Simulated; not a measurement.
Results of a calculation; reference values are marked as such.
All-electron atom: U XXXVII in [Kr] 4d10 4f10.

Level of theory: scalar-relativistic Kohn-Sham, exchange-only LDA, spin-polarised, spherical densities, point nucleus; open shells are filled with parallel spins first (spin-orbit coupling, left out, can overturn this in heavy ions) (a radial shooting solver on a logarithmic mesh with Libxc functionals).

Energy parts (eV):
| part | energy |
|---|---|
| total | -742202.90 |
| kinetic | 876873.94 |
| electron-nucleus | -1809947.33 |
| Hartree | 201772.70 |
| exchange | -10902.21 |

Orbitals (lengths in bohr, moments of r in powers of bohr; <r^-3> diverges for s and p1/2; r(90%) holds 90 % of the orbital's charge):
orbital  occ.  eigenvalue (eV)  <r^-3>  r(90%)  <1/r>       <r^4>
1s down     1        -117293.0       -  0.0253  123.0   1.954e-07
1s up       1        -117293.0       -  0.0253  123.0   1.954e-07
2s up       1        -22950.67       -  0.0895  28.97  0.00002676
2s down     1        -22950.32       -  0.0895  28.97  0.00002675
2p up       3        -19275.17   47540  0.0874  24.15  0.00002439
2p down     3        -19274.86   47540  0.0873  24.15  0.00002438
3s up       1        -6711.022       -   0.217  10.70   0.0009357
3s down     1        -6705.304       -   0.217  10.70   0.0009340
3p up       3        -5689.734   11590   0.227  9.344    0.001112
3p down     3        -5683.733   11610   0.227  9.351    0.001110
3d up       5        -4810.137    1289   0.213  8.673   0.0008527
3d down     5        -4805.373    1292   0.213  8.679   0.0008498
4s up       1        -2559.026       -   0.446  4.791     0.01719
4s down     1        -2550.832       -   0.446  4.785     0.01724
4p up       3        -2213.936    3283   0.480  4.249     0.02282
4p down     3        -2206.267    3273   0.480  4.243     0.02290
4d up       5        -1874.229   343.5   0.499  3.891     0.02622
4d down     5        -1866.679   342.1   0.500  3.884     0.02636
4f up       7        -1526.356   80.99   0.490  3.604     0.02369
4f down     3        -1517.806   80.76   0.491  3.598     0.02395
5s up       0        -1303.675       -   0.806  2.496      0.1889
5s down     0        -1299.673       -   0.807  2.491      0.1902
5p up       0        -1167.248    1185   0.866  2.269      0.2510
5p down     0        -1163.677    1179   0.868  2.263      0.2529

The highest occupied level is 4f down at -1517.8 eV. The density falls to 0.001 e/bohr^3 at r = 1.04 bohr. Spin moment in Bohr magnetons: 4. For comparison, the ionisation energy in NIST's Atomic Spectra Database is 1520 eV (theoretical). In exact Kohn-Sham theory the highest level is minus the ionisation energy; the functional's error, spin-orbit coupling or QED terms that a run lacks, the filling of open shells and the uncertainty of a tabulated value can all part the two. Summed over all electrons, <r^2> = 3.971 bohr^2, which gives a Langevin (diamagnetic) susceptibility term of -3.14 x 10^-6 cm^3/mol.

Run time: the run behind this needed 0.36 s (wall time) on one thread (processor not recorded).
